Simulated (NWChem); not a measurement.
System meant: InH2SCl2F; SMILES of its parts S.[F][In]([Cl])[Cl]

Input file for NWChem:

```
start job
memory heap 200 mb stack 900 mb global 1100 mb
geometry units angstroms noautoz
  In     0.117289    -0.229795     0.249617
  F     -0.825293    -0.049298     1.977365
  Cl     0.369937    -2.378844    -0.611001
  Cl     1.585277     1.520614    -0.252056
  S     -2.243167     0.829614    -0.638014
  H     -2.422694     0.786187     0.710691
  H     -1.717732     2.076846    -0.604537
end
basis spherical
  In library def2-svp
  F library def2-svp
  Cl library def2-svp
  S library def2-svp
  H library def2-svp
end
dft
  xc pbe0
  iterations 150
  mulliken
end
task dft energy
```

End of the output:

```
             Grid Information
             ----------------
          Grid used for XC integration:  medium
          Radial quadrature: Mura-Knowles
          Angular quadrature: Lebedev.
          Tag              B.-S. Rad. Rad. Pts. Rad. Cut. Ang. Pts.
          ---              ---------- --------- --------- ---------
          In                  1.55      123          10.0       590
          F                   0.50       49          10.0       434
          Cl                  1.00       88          12.0       590
          S                   1.00       88          10.0       590
          H                   0.35       45          11.0       434
          Grid pruning is: on
          Number of quadrature shells:   526
          Spatial weights used:  Erf1

          Convergence Information
          -----------------------
          Convergence aids based upon iterative change in
          total energy or number of iterations.
          Levelshifting, if invoked, occurs when the
          HOMO/LUMO gap drops below (HL_TOL):  1.00D-02
          DIIS, if invoked, will attempt to extrapolate
          using up to (NFOCK): 10 stored Fock matrices.

                    Damping( 0%)  Levelshifting(0.5)       DIIS
                  --------------- ------------------- ---------------
          dE  on:    start            ASAP                start
          dE off:    2 iters        150 iters           150 iters

      Screening Tolerance Information
      -------------------------------
          Density screening/tol_rho:  1.00D-10
          AO Gaussian exp screening on grid/accAOfunc:  14
          CD Gaussian exp screening on grid/accCDfunc:  20
          XC Gaussian exp screening on grid/accXCfunc:  20
          Schwarz screening/accCoul:  1.00D-08

      Superposition of Atomic Density Guess
      -------------------------------------

      charge =      49.0 In (Indium)

      symmetry species            s     p     d     f
      number of basis functions =10     7     6
      number of cont. functions = 4     4     2
      number of closed shells   = 5     3     2
      number of open shells     = 0     1     0
      open shell occupation     = 0     1     0
 ------------------------------------------------------------------------
 atomscf:atomd: error in atom scf                   0
 ------------------------------------------------------------------------
 ------------------------------------------------------------------------
  current input line :
    24: task dft energy
 ------------------------------------------------------------------------
 ------------------------------------------------------------------------
 This error has not yet been assigned to a category
 ------------------------------------------------------------------------
 For more information see the NWChem manual at https://nwchemgit.github.io

0:atomscf:atomd: error in atom scf:Received an Error in Communication
```

**Question.** Find the fault in this run and fix the input.

**Answer.** The run crashed. Cause: the def2 basis of a heavy element holds valence functions alone and wants its effective core potential (without it all electrons must fit into that basis). This input runs:
```
start job
memory heap 200 mb stack 900 mb global 1100 mb
geometry units angstroms noautoz
  In     0.117289    -0.229795     0.249617
  F     -0.825293    -0.049298     1.977365
  Cl     0.369937    -2.378844    -0.611001
  Cl     1.585277     1.520614    -0.252056
  S     -2.243167     0.829614    -0.638014
  H     -2.422694     0.786187     0.710691
  H     -1.717732     2.076846    -0.604537
end
basis spherical
  * library def2-svp
end
ecp
  In library def2-ecp
end
dft
  xc pbe0
  iterations 150
  mulliken
end
task dft energy
```
It converges to -1608.87992 Ha (PBE0/def2-SVP with def2 effective core potentials on In).
